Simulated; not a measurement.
The numbers below are computed, except where a source is named.
Problem. Spin polarisation of the 2s1 shell in C3+. Start: [He] 2s(up 0.5, down 0.5); electrons of 2s are moved from spin down to spin up, other shells keep equal spins. Code: a radial shooting solver on a logarithmic mesh with Libxc functionals. Model: scalar-relativistic Kohn-Sham, BLYP, spin-polarised, spherical densities, point nucleus. Estimate the energy gained and the exchange splitting at a moment of 0.75 Bohr magnetons.

Solution. At moment 0.75 the spin-polarisation energy is -0.595 eV and the 2s exchange splitting 3.005 eV, that is 4.007 eV per Bohr magneton; E = -I m^2/4 would give I = 4.233 eV.

Two timed runs behind this took 0.08 s of wall time each, on one thread (processor not recorded).
